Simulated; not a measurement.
C2H7FSi (`CC[SiH2]F`), relaxed with RKS PBE0-D4/def2-TZVP in the Gaussian-basis code of the program from a PBE-D4/def2-SVP geometry. The force threshold is 0.005 eV/Å; the program also tests the step.

The species carries charge 0 and has multiplicity 1.

Start:

```xyz
11

C     0.567   -1.318    0.046
C     0.328    0.083    0.628
Si   -0.777    1.183   -0.422
F    -0.093    1.376   -1.908
H     1.050   -1.261   -0.950
H     1.222   -1.929    0.701
H    -0.385   -1.875   -0.081
H    -0.148    0.023    1.634
H     1.290    0.618    0.785
H    -2.128    0.554   -0.631
H    -0.926    2.545    0.198
```

| step | energy (eV) | largest force (eV/Å) | largest move (Å) |
| --- | --- | --- | --- |
| 1 | -12778.3084 | 1.008 | 0.000 |
| 2 | -12778.3589 | 0.608 | 0.025 |
| 3 | -12778.3712 | 0.073 | 0.023 |
| 4 | -12778.3714 | 0.012 | 0.004 |
| 5 | -12778.3714 | 0.006 | 0.002 |
| 6 | -12778.3714 | 0.002 | 0.002 |

End:

```xyz
11

C     0.559   -1.305    0.043
C     0.328    0.087    0.626
Si   -0.766    1.170   -0.417
F    -0.099    1.360   -1.865
H     1.038   -1.250   -0.937
H     1.201   -1.908    0.690
H    -0.382   -1.847   -0.084
H    -0.136    0.019    1.618
H     1.281    0.606    0.777
H    -2.098    0.546   -0.630
H    -0.927    2.521    0.179
```

Run time 22 s (2 threads of an AMD EPYC 7R13 on a shared host and a share of an NVIDIA H100 80 GB); peak host memory 0.83 GiB.
